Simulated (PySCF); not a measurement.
A species of formula C5H9NO2 has this rotational fingerprint, computed with B3LYP/def2-SVPD in PySCF (dipole) on a GFN2-xTB geometry, gas phase:

```
Rotational constants : A = 4190, B = 1497, C = 1241 MHz
Dipole components    : |μa| = 1.06 D, |μb| = 2.41 D, |μc| = 1.54 D
Inertial defect      : -50.96 u·Å²
κ                    : -0.83
```

Question: Which candidate fits, each taken in the one conformer that was computed?
A. `[CH3:1][CH2:2][N:3]([CH3:4])[C:5](=[O:6])[CH:7]=[O:8]` with C1–C2–N3–C4 -86°, C2–N3–C5–O6 -178°, N3–C5–C7–O8 -26°
B. `[CH3:1][NH:2][C:3](=[O:4])[CH:5]1[CH2:6][O:7][CH2:8]1` with C1–N2–C3–O4 0°, N2–C3–C5–C6 -68°
C. `[O:1]=[CH:2][NH:3][CH2:4]/[CH:5]=[CH:6]/[CH2:7][OH:8]` with O1–C2–N3–C4 2°, C2–N3–C4–C5 118°, N3–C4–C5–C6 130°, C5–C6–C7–O8 -2°, C6–C7–O8–H -59°
D. `[CH2:1]=[N:2][C@H:3]([CH3:4])[CH2:5][C:6](=[O:7])[OH:8]` with C1–N2–C3–C4 -112°, N2–C3–C5–C6 -172°, C3–C5–C6–O7 17°, C5–C6–O8–H -179°
E. `[NH2:1][C:2](=[O:3])[C@@H:4]1[CH2:5][CH2:6][O:7][CH2:8]1` with H–N1–C2–O3 178° and 1°, N1–C2–C4–C5 -172°, C2–C4–C5–C6 -121°, C4–C5–C6–O7 -22°, C5–C6–O7–C8 39°, C6–O7–C8–C4 -40°

Answer: E. It is NC(=O)[C@@H]1CCOC1, an asymmetric top, point group C1. The candidates at the same level (rigid rotor, commonest isotopes):

```
            SMILES  A (MHz)  B (MHz)  C (MHz)  μa (D)  μb (D)  μc (D)  Δ (u·Å²)  point group                        rotor
     CNC(=O)C1COC1     4910     1260     1089    2.05    3.37    1.97    -39.83           C1  near-prolate asymmetric top
C=N[C@H](C)CC(=O)O     4336     1086     1016    0.12    0.63    0.20    -84.74           C1  near-prolate asymmetric top
    CCN(C)C(=O)C=O     2347     2179     1238    2.89    0.10    1.14    -39.20           C1               asymmetric top
NC(=O)[C@@H]1CCOC1     4190     1497     1241    1.06    2.41    1.54    -50.96           C1               asymmetric top
      O=CNC/C=C/CO     5780    732.1    698.3    1.97    2.36    1.45    -54.06           C1  near-prolate asymmetric top
```

`C=N[C@H](C)CC(=O)O` has B 28 % too low; `CNC(=O)C1COC1` has A 17 % too high; `CCN(C)C(=O)C=O` has B 46 % too high; `O=CNC/C=C/CO` has B 51 % too low. No structure here is proved a minimum.

Time and hardware: 5 timed runs behind this (TDDFT B3LYP/def2-SVPD; inputs of 17 atoms) needed 51 to 65 s of wall time each (median 52 s), on one thread of Arm Neoverse V1 or Arm Neoverse V2. The hosts were shared with other jobs, which can slow a run.
